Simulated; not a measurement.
Consider the formal hydrolysis of a B–C bond: `BSCB[SiH3]` + H₂O → `OB[SiH3]` + `BSC`.

Isolated molecules relaxed with PBE0-D4/def2-TZVP; ΔE leaves out vibrations. CBS: MP2 limit from def2 TZ/QZ plus the TZ coupled-cluster correction, frozen cores. This one scheme is used for every species. DFT in def2-TZVPP. B3LYP here is the variant with VWN-RPA as its local correlation; programs differ in this. One conformer a species, not always the lowest.

```json
{"level": "PBE-D4", "ΔE (kcal/mol)": "-32.2", "difference from CCSD(T)/CBS": "-0.8"}
{"level": "r2SCAN-D4", "ΔE (kcal/mol)": "-33.1", "difference from CCSD(T)/CBS": "-1.7"}
{"level": "B3LYP-D4", "ΔE (kcal/mol)": "-33.3", "difference from CCSD(T)/CBS": "-1.9"}
{"level": "ωB97X-V", "ΔE (kcal/mol)": "-33.1", "difference from CCSD(T)/CBS": "-1.7"}
{"level": "ωB97M-V", "ΔE (kcal/mol)": "-33.1", "difference from CCSD(T)/CBS": "-1.7"}
{"level": "r2SCAN", "ΔE (kcal/mol)": "-33.6", "difference from CCSD(T)/CBS": "-2.2"}
{"level": "B3LYP", "ΔE (kcal/mol)": "-36.0", "difference from CCSD(T)/CBS": "-4.6"}
{"level": "HF/def2-TZVPP", "ΔE (kcal/mol)": "-36.2", "difference from CCSD(T)/CBS": "-4.8"}
{"level": "MP2/def2-TZVPP", "ΔE (kcal/mol)": "-32.4", "difference from CCSD(T)/CBS": "-1.0"}
{"level": "SCS-MP2/def2-TZVPP", "ΔE (kcal/mol)": "-33.5", "difference from CCSD(T)/CBS": "-2.1"}
{"level": "CCSD/def2-TZVPP", "ΔE (kcal/mol)": "-33.1", "difference from CCSD(T)/CBS": "-1.7"}
{"level": "HF/def2-QZVPP", "ΔE (kcal/mol)": "-36.2", "difference from CCSD(T)/CBS": "-4.8"}
{"level": "SCS-MP2/def2-QZVPP", "ΔE (kcal/mol)": "-32.7", "difference from CCSD(T)/CBS": "-1.3"}
{"level": "HF/CBS(def2)", "ΔE (kcal/mol)": "-36.2", "difference from CCSD(T)/CBS": "-4.8"}
{"level": "MP2/CBS(def2)", "ΔE (kcal/mol)": "-30.9", "difference from CCSD(T)/CBS": "0.5"}
{"level": "CCSD/CBS(def2)", "ΔE (kcal/mol)": "-31.7", "difference from CCSD(T)/CBS": "-0.3"}
{"level": "CCSD(T)/CBS", "ΔE (kcal/mol)": "-31.4", "difference from CCSD(T)/CBS": "0"}
```

Largest T1 diagnostic among the species: 0.014.

The D4 term adds +2.7 kcal/mol with B3LYP and +1.5 kcal/mol with PBE0; it sums over pairs of atoms, weighted by their polarisabilities, and B3LYP, whose exchange is more repulsive, gets the larger term. In def2-TZVPP, CCSD(T) changes the Hartree–Fock value by +3.4 kcal/mol (the triples alone add +0.3 kcal/mol) and MP2 changes it by +3.9 kcal/mol.

CCSD(T)/CBS has its own doubt, a few kJ/mol and more with outer-core shells, so smaller differences from it don't rank the levels.

Wall-clock times of runs on species here (3 to 13 atoms): CCSD(T)/def2-QZVPP single point, 1.4 s on 2 threads; PBE0-D4/def2-TZVPP single point (4 runs), 0.2 to 3.1 s each on 2 to 4 threads; r2SCAN-D4/def2-TZVPP single point (4 runs), 0.45 to 4.7 s each on 2 to 4 threads; wB97M-V/def2-TZVPP single point (4 runs), 0.55 to 12 s each on 2 to 4 threads; PBE0-D4/def2-TZVP relaxation (4 runs), 0.8 to 24 s each on 2 to 4 threads; PBE0-D4/def2-TZVP vibrational analysis (3 runs), 0.8 to 57 s each on 2 threads. They ran on Arm Neoverse V1 or Arm Neoverse V2 (where recorded). Some hosts were shared, so the times are rough. The program was a development build.
